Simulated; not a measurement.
The numbers below are computed, except where a source is named.
Neutral oganesson, 118 electrons, occupied as [Rn] 5f14 6d10 7s1.5 7p6 7d0.5 (fractional occupations, a model configuration).

Code: a radial shooting solver on a logarithmic mesh with Libxc functionals. Model: scalar-relativistic Kohn-Sham, SCAN, spin-unpolarised, spherical densities, finite nucleus; meta-GGA in the generalised Kohn-Sham scheme; Fermi nuclear charge, rms radius 6.14 fm (estimated from 0.836 A^(1/3) + 0.57 fm).

Energy parts (hartree):
total: -54164.8471
kinetic: 75594.4799
electron-nucleus: -147815.1649
Hartree: 18812.0690
exchange-correlation: -756.2311

Orbitals (lengths in bohr, moments of r in powers of bohr; r(90%) holds 90 % of the orbital's charge):
| orbital | occ. | eigenvalue (hartree) | r(90%) | <1/r> |
|---|---|---|---|---|
| 1s | 2 | -8191.581 | 0.0170 | 217.4 |
| 2s | 2 | -1717.198 | 0.0590 | 51.24 |
| 2p | 6 | -1234.880 | 0.0640 | 33.79 |
| 3s | 2 | -467.6035 | 0.144 | 17.91 |
| 3p | 6 | -339.7154 | 0.164 | 13.27 |
| 3d | 10 | -270.6439 | 0.157 | 11.78 |
| 4s | 2 | -138.2457 | 0.298 | 7.757 |
| 4p | 6 | -96.95812 | 0.343 | 6.076 |
| 4d | 10 | -70.64554 | 0.363 | 5.393 |
| 4f | 14 | -47.39270 | 0.353 | 5.006 |
| 5s | 2 | -38.38984 | 0.572 | 3.683 |
| 5p | 6 | -24.51477 | 0.673 | 2.938 |
| 5d | 10 | -14.69244 | 0.766 | 2.524 |
| 5f | 14 | -5.87773 | 0.907 | 2.116 |
| 6s | 2 | -8.27272 | 1.13 | 1.733 |
| 6p | 6 | -4.28368 | 1.41 | 1.323 |
| 6d | 10 | -1.49118 | 1.88 | 1.000 |
| 7s | 1.5 | -1.16297 | 2.56 | 0.7283 |
| 7p | 6 | -0.38181 | 3.77 | 0.4866 |
| 7d | 0.5 | -0.01422 | 21.8 | 0.08928 |

The highest occupied level is 7d at -0.387 eV. Summed over all electrons, <r^2> = 210.2 bohr^2, which gives a Langevin (diamagnetic) susceptibility term of -166 x 10^-6 cm^3/mol. The electron density at the nucleus is 7.181e+07 e/bohr^3 (large components only).

Time and hardware: the calculation behind this took 0.17 s on one thread (processor not recorded).
